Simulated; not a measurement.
Calculated with an electronic-structure code (gas phase, PBE0-D4/def2-TZVP geometries, no zero-point term in ΔE). CCSD(T)/CBS adds triple-zeta CCSD(T) − MP2 to the extrapolated MP2 energy (def2 sets, frozen cores). Functionals use def2-TZVPP. B3LYP here is the variant with VWN-RPA as its local correlation; programs differ in this. Each species was taken in one conformer, which may not be the lowest.

Consider the formal exchange of groups at the Si–S bond: `CS[SiH2][SiH3]` + `CC(F)[SiH2]N` → `N[SiH2][SiH2][SiH3]` + `CSC(C)F`.

```json
{"level": "B3LYP-D4", "ΔE (eV)": "0.68"}
{"level": "HF/def2-QZVPP", "ΔE (eV)": "0.80"}
{"level": "MP2/def2-QZVPP", "ΔE (eV)": "0.74"}
{"level": "CCSD/CBS(def2)", "ΔE (eV)": "0.71"}
```

Task: What does CCSD(T)/CBS give? (Estimate.)

Result: the program gave: +0.68 eV. The listed levels differ from it by 0.00, 0.12, 0.06, 0.03 eV.

Largest T1 diagnostic among the species: 0.012.

In def2-TZVPP, CCSD(T) changes the Hartree–Fock value by −0.14 eV (the triples alone add −0.03 eV) and MP2 changes it by −0.08 eV. From PBE to PBE0 (25 % exact exchange), in def2-TZVPP and without D4, ΔE moves by +0.05 eV.

CCSD(T)/CBS has its own doubt, a few kJ/mol and more with outer-core shells, so smaller differences from it don't rank the levels.

Wall times of runs on species here (12 to 13 atoms): PBE0-D4/def2-TZVPP single point (4 runs), 2.6 to 3.8 s each; B3LYP-D4/def2-TZVPP single point (4 runs), 4.1 to 6.5 s each; PBE0-D4/def2-TZVP relaxation (4 runs), 23 to 52 s each; CCSD(T)/def2-TZVPP single point (4 runs), 2.2 to 4.6 min each. They ran on 4 threads of Arm Neoverse V1 or Arm Neoverse V2. The hosts were shared, and the program was a development build.
